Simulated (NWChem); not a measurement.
System: AlNH4F2; SMILES of its parts N.[F][AlH][F]

NWChem input:

```
start job
memory heap 200 mb stack 900 mb global 1100 mb
geometry units angstroms
  Al    -0.295693    -0.003640     0.446436
  H     -0.342564     0.305352     1.998514
  F     -0.808384     1.193171    -0.618164
  F     -0.607471    -1.576613    -0.060660
  N      1.665126     0.028617    -0.099985
  H      1.896579    -0.881158    -0.504022
  H      2.331360     0.226809     0.647126
  H      1.779566     0.736004    -0.828690
end
basis spherical
  Al library def2-svp
  H library def2-svp
  F library def2-svp
  N library def2-svp
end
dft
  xc xpbe96 cpbe96
  iterations 150
end
driver
  maxiter 120
end
task dft optimize
task dft freq
```

Excerpt of the output:

```
             Northwest Computational Chemistry Package (NWChem) 7.3.0
             --------------------------------------------------------

 CS  symmetry detected

                             Geometry "geometry" -> ""
                             -------------------------

 Output coordinates in angstroms (scale by  1.889725989 to convert to a.u.)

  No.       Tag          Charge          X              Y              Z
 ---- ---------------- ---------- -------------- -------------- --------------
    1 Al                  13.0000    -0.29332573     0.45735679     0.00000000
    2 H                    1.0000    -0.26779355     2.04038148     0.00000000
    3 F                    9.0000    -0.74314817    -0.33037958     1.41623445
    4 F                    9.0000    -0.74314817    -0.33037958    -1.41623445
    5 N                    7.0000     1.64614273    -0.16142399     0.00000000
    6 H                    1.0000     1.79302036    -0.74396473    -0.82678800
    7 H                    1.0000     2.34865534     0.57871011     0.00000000
    8 H                    1.0000     1.79302036    -0.74396473     0.82678800

 Effective nuclear repulsion energy (a.u.)     174.8184988542

      Symmetry information
      --------------------

 Group name             Cs
 Group number              2
 Group order               2
 No. of unique centers     6

                                Z-matrix (autoz)
                                --------

 Units are Angstrom for bonds and degrees for angles

[...]

      ----------------------
      Optimization converged
      ----------------------

  Step       Energy      Delta E   Gmax     Grms     Xrms     Xmax
  ---- ---------------- -------- -------- -------- -------- --------
@    5    -498.78030414 -1.9D-07  0.00011  0.00003  0.00037  0.00082
                                     ok       ok       ok       ok

                                Z-matrix (autoz)
                                --------

 Units are Angstrom for bonds and degrees for angles

[...]

 Rotational Constants
 --------------------
 A=   0.187226 cm-1  (  0.269371 K)
 B=   0.177490 cm-1  (  0.255363 K)
 C=   0.110169 cm-1  (  0.158505 K)

 Temperature                      =   298.15K
 frequency scaling parameter      =   1.0000

 Zero-Point correction to Energy  =   31.070 kcal/mol  (  0.049513 au)
 Thermal correction to Energy     =   35.076 kcal/mol  (  0.055898 au)
 Thermal correction to Enthalpy   =   35.669 kcal/mol  (  0.056842 au)

 Total Entropy                    =   78.018 cal/mol-K
   - Translational                =   39.146 cal/mol-K (mol. weight =  83.0127)
   - Rotational                   =   25.580 cal/mol-K (symmetry #  =        1)
   - Vibrational                  =   13.292 cal/mol-K

 Cv (constant volume heat capacity) =   20.542 cal/mol-K
   - Translational                  =    2.979 cal/mol-K
   - Rotational                     =    2.979 cal/mol-K
   - Vibrational                    =   14.583 cal/mol-K

[normal modes left out]

 ----------------------------------------------------------------------------
 Normal Eigenvalue ||           Projected Infra Red Intensities
  Mode   [cm**-1]  || [atomic units] [(debye/angs)**2] [(KM/mol)] [arbitrary]
 ------ ---------- || -------------- ----------------- ---------- -----------
    1       -0.000 ||    0.004124           0.095         4.020       0.754
    2       -0.000 ||    0.004780           0.110         4.659       0.874
    3       -0.000 ||    0.012388           0.286        12.076       2.265
    4       -0.000 ||    0.000784           0.018         0.765       0.143
    5       -0.000 ||    0.002213           0.051         2.157       0.405
    6        0.000 ||    0.002784           0.064         2.714       0.509
    7      114.977 ||    0.001545           0.036         1.506       0.283
    8      126.447 ||    0.005245           0.121         5.113       0.959
    9      187.166 ||    0.023807           0.549        23.208       4.353
   10      246.308 ||    0.014414           0.333        14.052       2.635
   11      431.268 ||    0.003309           0.076         3.226       0.605
   12      551.133 ||    0.150752           3.478       146.961      27.563
   13      554.963 ||    0.000261           0.006         0.255       0.048
   14      656.038 ||    0.100123           2.310        97.605      18.306
   15      676.657 ||    0.094211           2.174        91.842      17.226
   16      748.701 ||    0.132551           3.058       129.217      24.236
   17      878.588 ||    0.200664           4.629       195.617      36.689
   18     1154.287 ||    0.195820           4.518       190.895      35.804
   19     1562.194 ||    0.024577           0.567        23.959       4.494
   20     1575.840 ||    0.023212           0.536        22.628       4.244
   21     1899.859 ||    0.186376           4.300       181.689      34.077
   22     3374.253 ||    0.015116           0.349        14.736       2.764
   23     3497.000 ||    0.061764           1.425        60.211      11.293
   24     3508.273 ||    0.051806           1.195        50.503       9.472
 ----------------------------------------------------------------------------
```

Level: PBE/def2-SVP.
